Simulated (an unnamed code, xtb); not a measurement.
One start relaxed at several levels (xtb for GFN2-xTB, else the unnamed code in def2-TZVP; correlated levels with the program's default frozen cores; the unnamed code runs restricted): BH2(CH3), start shape: T-shaped, trans H/H.

```xyz
7

B      0.0580    -0.8081     0.7418
H      0.4244    -0.0315     1.5593
H     -0.3084    -1.5848    -0.0757
C     -0.0291     0.4054    -0.3721
H      0.2692     1.3461     0.0907
H      0.6379     0.1833    -1.2051
H     -1.0520     0.4899    -0.7390
```
Charge 0, spin multiplicity 1.

CCSD(T) started from a stationary point reached with frozen-core MP2/def2-TZVP. The start has about Cs symmetry, which a relaxation tends to keep; saddle points are then followed down their imaginary modes, and whether a run stops on one can hang on numerical noise. Bonds are judged by distance (1.2 times the sum of covalent radii, 1.32 for bridging hydrogen, 1.5 where pieces are held stiffly; atoms across a flat four-ring of two O, N, S or halogen bridges, and doubly bridged s-block atoms, are not joined).

| level | first stationary point | lowering from it (kcal/mol) | final structure | point group | B–C bonds (Å) | B–H bonds (Å) | C–H bonds (Å) | lowest mode (cm⁻¹) | rough cost (core-s, shared machine) |
|---|---|---|---|---|---|---|---|---|---|
| GFN2-xTB | first-order saddle, 85i cm⁻¹ | 0.0 | same bonds, trigonal planar | Cs | 1.565 | 1.170 | 1.087 to 1.093 | 86 | - |
| MP2 | first-order saddle, 165i cm⁻¹ | 0.2 | same bonds, trigonal planar | Cs | 1.556 | 1.194 | 1.089 to 1.103 | 182 | 200 |
| CCSD(T) | first-order saddle, 158i cm⁻¹ | 0.2 | same bonds, trigonal planar | Cs | (withheld) | (withheld) | (withheld) | (withheld) | 2000 (from a pre-relaxed start) |

Q: Estimate the withheld CCSD(T) entries.

A: 
- CCSD(T), B–C bonds (Å): 1.561
- CCSD(T), B–H bonds (Å): 1.198
- CCSD(T), C–H bonds (Å): 1.093 to 1.107
- CCSD(T), lowest mode (cm⁻¹): 173
